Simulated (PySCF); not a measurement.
Finite-field polarisability of Tc²⁺ (technetium, charge +2)

[Kr] 4d5, high-spin 6S determinant. Computed with PySCF 2.14 in x2c-TZVPPall with one added diffuse shell each of s, p, d, f type (9s7p7d3f1g, 95 functions), with the spin-free X2C one-electron Hamiltonian (Gaussian nucleus). Frozen: [Kr]. Energy changes in a uniform field (μhartree):

```
axis  F (au)        HF       MP2      CCSD   CCSD(T)
   x   0.005  -100.512  -102.002  -102.305  -102.496
   x    0.01  -402.217  -408.189  -409.405  -410.170
```

(1) Derive α along x at CCSD(T) from the two fields.

(2) And the mean polarisability at each level?

Results:

(1) With ΔE = −αF²/2 − γF⁴/24, α = −(16 ΔE(F) − ΔE(2F))/(6F²) = 8.198 bohr³.

(2) HF 8.040, MP2 8.159, CCSD 8.183, CCSD(T) 8.198 bohr³.
